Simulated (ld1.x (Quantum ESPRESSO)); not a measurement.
**Cutoff test, californium (Cf), PAW**

| Property | Result |
| --- | --- |
| Element | Cf (Z = 98) |
| Generator | ld1.x (Quantum ESPRESSO) 7.5 |
| Type | PAW |
| Functional | PBE |
| Relativity | scalar-relativistic |
| Frozen core | [Xe] 4f14 5d10 6s2 |
| Valence charge | 18 |
| Reference configuration | 5f10 6p6 6d0 7s1 7p1 |
| Partial waves | 7s (bound): rcut 2.65, rcutus 3.65 bohr; 7s channel at 2.6 Ry: rcut 2.65, rcutus 3.65 bohr; 6p (bound): rcut 2.75, rcutus 2.95 bohr; 7p (bound): rcut 2.75, rcutus 2.95 bohr; 6d (bound, empty): rcut 2.80, rcutus 3.50 bohr; 6d channel at 0.55 Ry: rcut 2.80, rcutus 3.50 bohr; 5f (bound): rcut 1.30, rcutus 1.70 bohr; 5f channel at 2.7 Ry: rcut 1.30, rcutus 1.70 bohr |
| Local potential | all-electron potential smoothed inside 2.90 bohr (lloc = -2) |
| Core correction | Bessel-smoothed model core inside 1.15 bohr |
| Augmentation charge | BESSEL, radius 1.10 bohr |

The pseudo-atom Hamiltonian at the reference potential is diagonalised in spherical Bessel functions j_l(qr) that vanish at 20 bohr, with q² up to the cutoff. All-electron valence levels (Ry): 7s -0.3725, 6p -1.9092, 7p -0.1217, 6d -0.1474, 5f -0.4316.

Q: How do the lowest levels (Ry) of each channel move with the cutoff, and are there ghosts?

A:

```
cutoff (Ry)     s #1     p #1     p #2    p #3     d #1     f #1    f #2  Σ f·Δε (mRy)
          8  -0.3726  -1.9072  -0.1015  0.0312  -0.1472   0.0689  0.1773        5036.9
         18  -0.3726  -1.9091  -0.1213  0.0230  -0.1474   0.0019  0.0708        4335.9
         35  -0.3726  -1.9092  -0.1216  0.0229  -0.1474  -0.4147  0.0692         169.8
         50  -0.3726  -1.9092  -0.1216  0.0229  -0.1474  -0.4306  0.0692          10.5
         80  -0.3726  -1.9092  -0.1216  0.0229  -0.1474  -0.4315  0.0692           1.3
        120  -0.3726  -1.9092  -0.1216  0.0229  -0.1474  -0.4316  0.0692           0.2
        400  -0.3726  -1.9092  -0.1216  0.0229  -0.1474  -0.4316  0.0692           0.0
```

Result: no extra level below or beside the all-electron valence levels (s, p, d, f tested); 10 mRy is reached at 55 Ry and 1 mRy at 100 Ry.

Test run stopped at test 1 of 7 (negative rho).

The run behind this took 1.6 s of wall time on one thread (processor not recorded).
